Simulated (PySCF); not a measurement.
Calculation: TPSSh-D3(BJ)/def2-TZVP in PySCF 2.14.0.

```python
import json, numpy as np
from pyscf import gto, dft
from fastk import lowrank_exchange
atoms = """
C      1.956272     0.194682    -0.036631
O      0.735555     0.869398    -0.301879
C     -0.318300    -0.022302    -0.524399
C     -1.029607    -0.614411     0.660805
C     -1.678965     0.467774    -0.175678
H      2.711251     0.962338     0.130531
H      1.871485    -0.439430     0.854291
H      2.255872    -0.429848    -0.888332
H     -0.197345    -0.642776    -1.411500
H     -1.407937    -1.626862     0.592396
H     -0.669739    -0.322319     1.639427
H     -1.733811     1.457118     0.259733
H     -2.504418     0.203389    -0.824248
"""
def scf(charge, spin, dm0=None):
    mol = gto.M(atom=atoms, basis='def2-tzvp', ecp={}, charge=charge, spin=spin, verbose=4, max_memory=5040)
    mf = dft.KS(mol, xc='tpssh').density_fit(auxbasis="def2-universal-jkfit")
    mf.disp = 'd3bj'
    mf.grids.level = 3
    mf.conv_tol = 1e-8
    mf.max_cycle = 60
    mf.kernel(dm0)
    if not mf.converged:
        mf = mf.newton().run(mf.mo_coeff, mf.mo_occ).undo_soscf()
    return mf
mf = scf(0, 0)
lowrank_exchange(mf)  # same exchange matrices as the stock routine, built faster for response steps
e, occ = np.ravel(mf.mo_energy), np.ravel(mf.mo_occ)
ev = 27.211386245988
occupied, empty = np.sort(e[occ > 0]) * ev, np.sort(e[occ == 0]) * ev
print("highest occupied levels (eV):", np.round(occupied[-6:], 3))
print("lowest empty levels (eV):", np.round(empty[:6], 3))
res = dict(converged=bool(mf.converged), energy=mf.e_tot, dispersion=float(mf.get_dispersion()) if mf.do_disp() else 0.0, nlc=bool(mf.do_nlc()), nao=mf.mol.nao, cycles=mf.cycles,
           occupied=occupied[-8:].tolist(), empty=empty[:8].tolist(), dipole=mf.dip_moment().tolist(), s2=float(mf.spin_square()[0]),
           mulliken=mf.mulliken_pop(verbose=3)[1].tolist(), meta_lowdin=mf.mulliken_meta(verbose=3)[1].tolist())
mf.grids = dft.gen_grid.Grids(mf.mol).set(level=2).build()  # coarser grid for the response steps
for singlet, n in ((True, 6), (False, 3)):
    td = mf.TDA(); td.singlet = singlet; td.nstates = n; td.conv_tol = 1e-4; td.kernel(); td.analyze(verbose=3)
    res["singlets" if singlet else "triplets"] = dict(e=(td.e * ev).tolist(), converged=np.ravel(td.converged).tolist(), f=td.oscillator_strength().tolist() if singlet else None)
json.dump(res, open("result.json", "w"))
```

Output (fastk is a local helper that only speeds up exchange builds; the second block of atomic charges is the meta-Löwdin one):

```
nuclear repulsion = 183.555236153638
number of shells = 87
number of NR pGTOs = 294
number of NR cGTOs = 203
basis = def2-tzvp
ecp = {}

******** <class 'pyscf.df.df_jk.DFRKS'> ********
method = DFRKS
initial guess = minao
damping factor = 0
level_shift factor = 0
DIIS = <class 'pyscf.scf.diis.CDIIS'>
diis_start_cycle = 1
diis_space = 8
diis_damp = 0
SCF conv_tol = 1e-08
SCF conv_tol_grad = None
SCF max_cycles = 60
direct_scf = False
XC library pyscf.dft.libxc version 7.1.2
    S. Lehtola, C. Steigemann, M. J. T. Oliveira, and M. A. L. Marques,  SoftwareX 7, 1–5 (2018)
XC functionals = tpssh
    V. N. Staroverov, G. E. Scuseria, J. Tao, and J. P. Perdew,  J. Chem. Phys. 119, 12129 (2003)
radial grids:
    Treutler-Ahlrichs [JCP 102, 346 (1995); DOI:10.1063/1.469408] (M4) radial grids

becke partition: Becke, JCP 88, 2547 (1988); DOI:10.1063/1.454033
grids dens level: 3
symmetrized grids: False
small_rho_cutoff = 0
Initial guess from minao.
tot grids = 149024
******** <class 'pyscf.df.df.DF'> ********
auxbasis = def2-universal-jkfit
Calc dispersion correction with DFTD3.
Parameters: xc=tpssh, version=d3bj, atm=False
init E= -232.95405798705
  HOMO = -0.320833718791487  LUMO = 0.0015751851696394  gap/eV = 8.77319
cycle= 1 E= -232.449318421521  delta_E= 0.505  |g|= 0.623  |ddm|=  2.5
  HOMO = -0.107618220044504  LUMO = 0.0576920332545718  gap/eV = 4.49832
cycle= 2 E= -232.32005913094  delta_E= 0.129  |g|= 1.03  |ddm|= 2.23
  HOMO = -0.235622486491646  LUMO = 0.0499474070336595  gap/eV = 7.77075
cycle= 3 E= -232.523884981242  delta_E= -0.204  |g|= 0.129  |ddm|= 1.78
  HOMO = -0.235284571314015  LUMO = 0.0460972405669286  gap/eV = 7.65679
cycle= 4 E= -232.526709199044  delta_E= -0.00282  |g|= 0.0503  |ddm|= 0.118
  HOMO = -0.23426643805827  LUMO = 0.0469946848217811  gap/eV = 7.65350
cycle= 5 E= -232.527278131501  delta_E= -0.000569  |g|= 0.00872  |ddm|= 0.0427
  HOMO = -0.234015059637429  LUMO = 0.0472369183273169  gap/eV = 7.65326
cycle= 6 E= -232.52729376238  delta_E= -1.56e-05  |g|= 0.00284  |ddm|= 0.00865
  HOMO = -0.234213363074389  LUMO = 0.0471614118188493  gap/eV = 7.65660
cycle= 7 E= -232.527295708206  delta_E= -1.95e-06  |g|= 0.000445  |ddm|= 0.00285
  HOMO = -0.234183436751888  LUMO = 0.047174654879615  gap/eV = 7.65614
cycle= 8 E= -232.527295750579  delta_E= -4.24e-08  |g|= 0.000146  |ddm|= 0.00053
  HOMO = -0.234194776722255  LUMO = 0.0471716413524066  gap/eV = 7.65637
cycle= 9 E= -232.527295755187  delta_E= -4.61e-09  |g|= 4.76e-05  |ddm|= 0.00016
  HOMO = -0.234188914334098  LUMO = 0.0471726356824623  gap/eV = 7.65624
Extra cycle  E= -232.527295754667  delta_E= 5.2e-10  |g|= 6.69e-05  |ddm|= 8.39e-05
converged SCF energy = -232.527295754667
highest occupied levels (eV): [-10.844  -9.601  -8.957  -8.135  -7.379  -6.373]
lowest empty levels (eV): [1.284 1.667 1.837 2.326 2.564 2.83 ]
Calc dispersion correction with DFTD3.
Parameters: xc=tpssh, version=d3bj, atm=False
Dipole moment(X, Y, Z, Debye):  0.19226, -1.16238,  0.10323
 ** Mulliken atomic charges  **
charge of    0C =     -0.19519
charge of    1O =     -0.28546
charge of    2C =      0.03623
charge of    3C =     -0.23726
charge of    4C =     -0.20224
charge of    5H =      0.13146
charge of    6H =      0.10797
charge of    7H =      0.10218
charge of    8H =      0.08224
charge of    9H =      0.10967
charge of   10H =      0.11979
charge of   11H =      0.11944
charge of   12H =      0.11117
 ** Mulliken atomic charges  **
charge of    0C =     -0.10234
charge of    1O =     -0.38646
charge of    2C =      0.10027
charge of    3C =     -0.26010
charge of    4C =     -0.23576
charge of    5H =      0.12066
charge of    6H =      0.09346
charge of    7H =      0.09123
charge of    8H =      0.09454
charge of    9H =      0.11679
charge of   10H =      0.12122
charge of   11H =      0.12776
charge of   12H =      0.11872
tot grids = 99016

******** <class 'pyscf.tdscf.rks.TDA'> for <class 'pyscf.df.df_jk.DFRKS'> ********
nstates = 6 singlet
deg_eia_thresh = 1.000e-03
wfnsym = None
conv_tol = 0.0001
eigh lindep = 1e-12
eigh level_shift = 0
eigh max_cycle = 100

Excitation energies (eV)
[7.16411065 7.54904015 7.74273217 8.18226749 8.22751405 8.38012284]

** Singlet excitation energies and oscillator strengths **
Excited State   1:      7.16411 eV    173.06 nm  f=0.0267
Excited State   2:      7.54904 eV    164.24 nm  f=0.0081
Excited State   3:      7.74273 eV    160.13 nm  f=0.0177
Excited State   4:      8.18227 eV    151.53 nm  f=0.0174
Excited State   5:      8.22751 eV    150.69 nm  f=0.0283
Excited State   6:      8.38012 eV    147.95 nm  f=0.0161

******** <class 'pyscf.tdscf.rks.TDA'> for <class 'pyscf.df.df_jk.DFRKS'> ********
nstates = 3 triplet
deg_eia_thresh = 1.000e-03
wfnsym = None
conv_tol = 0.0001
eigh lindep = 1e-12
eigh level_shift = 0
eigh max_cycle = 100

Excitation energies (eV)
[6.97061729 7.33999442 7.60559731]

** Triplet excitation energies and oscillator strengths **
Excited State   1:      6.97062 eV    177.87 nm  f=0.0000
Excited State   2:      7.33999 eV    168.92 nm  f=0.0000
Excited State   3:      7.60560 eV    163.02 nm  f=0.0000
```

Cost: roughly 8 core-minutes.
